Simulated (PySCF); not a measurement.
C3H5BN2O, SMILES C1N=COB(N)C=1. Atoms are numbered in the order given.

```xyz
12

N      0.0091     2.3748     0.0000
B      0.0856     0.9710     0.0000
C      1.3340     0.0785     0.0000
C      1.1125    -1.2665     0.0000
N     -0.1493    -1.8499     0.0000
C     -1.1676    -1.0657     0.0000
O     -1.1490     0.2714     0.0000
H     -0.8722     2.8756     0.0000
H      0.8277     2.9699     0.0000
H      2.3668     0.4396     0.0000
H      1.9343    -1.9918     0.0000
H     -2.1850    -1.4716     0.0000
```
Charge 0, spin multiplicity 1.

Geometry: TPSSh-D3(BJ)/def2-SVP. The structure was generated by enumeration, and PubChem lists no compound with its InChIKey, so it may never have been made. Other conformers were not sampled.

Method: PBE/def2-TZVP (PySCF).

ESP charges are fitted to the potential on shells at 1.4 to 2.0 van der Waals radii. Atomic charges (e):

| atom | Mulliken | meta-Löwdin | IAO | ESP fit |
|---|---|---|---|---|
| N1 | -0.46 | -0.47 | -0.57 | -1.30 |
| B2 | 0.25 | 0.23 | 0.33 | 1.12 |
| C3 | -0.18 | -0.26 | -0.33 | -0.97 |
| C4 | -0.05 | 0.01 | 0.00 | 0.57 |
| N5 | -0.19 | -0.29 | -0.32 | -0.72 |
| C6 | 0.09 | 0.21 | 0.20 | 0.55 |
| O7 | -0.24 | -0.30 | -0.32 | -0.54 |
| H8 | 0.23 | 0.24 | 0.28 | 0.47 |
| H9 | 0.23 | 0.25 | 0.28 | 0.47 |
| H10 | 0.09 | 0.12 | 0.15 | 0.26 |
| H11 | 0.11 | 0.12 | 0.15 | 0.03 |
| H12 | 0.13 | 0.13 | 0.16 | 0.06 |

Computed Mayer and Wiberg (Löwdin basis) orders of the bonds:
| bond | Mayer | Wiberg |
|---|---|---|
| N1–B2 | 1.35 | 1.80 |
| B2–C3 | 1.13 | 1.25 |
| C3–C4 | 1.71 | 1.83 |
| C4–N5 | 1.24 | 1.52 |
| N5–C6 | 1.80 | 2.13 |
| B2–O7 | 1.02 | 1.54 |
| C6–O7 | 1.20 | 1.66 |
| N1–H8 | 0.91 | 0.90 |
| N1–H9 | 0.91 | 0.90 |
| C3–H10 | 0.92 | 0.81 |
| C4–H11 | 0.97 | 0.85 |
| C6–H12 | 0.95 | 0.87 |
